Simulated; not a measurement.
The molecule AsF+, multiplicity 2 (lowest of 2S+1 = 2, 4 at CCSD(T)/def2-TZVPP on PBE0 minima; our sources give no spin for the ground state, which may be another). No spin–orbit coupling. As is treated without relativity.

Constants: fifth-degree fit in 1/R to seven points, most abundant isotopes. Runs in def2 and cc sets follow the lowest solution found near the PBE0 minimum.

Correlated levels freeze the inner cores; with def2 sets outer-core shells near the valence are correlated too.

Codes used: unnamed code (Gaussian basis) for Hartree–Fock, density functionals and correlated methods.

Energies at B2PLYP/def2-TZVPP:

```csv
R (Å),E (hartree)
1.543049,-2334.95630435
1.584528,-2334.96439199
1.622690,-2334.96847020
1.665829,-2334.96997434
1.708968,-2334.96885744
1.758744,-2334.96504745
1.816815,-2334.95805602
```

With a reduced mass of 15.1554 u, find the minimum, the force constant and the constants.

A fifth-degree polynomial in 1/R puts the minimum at r_e = 1.6673 Å with force constant 606 N/m. Then ω_e = (1/2πc)√(k/μ) = 824 cm⁻¹ and B_e = h/(8π²cμr_e²) = 0.4001 cm⁻¹; the cubic and quartic terms give α_e = 0.0025 and ω_e x_e = 3.3 cm⁻¹.

The program is a code for electronic structure.
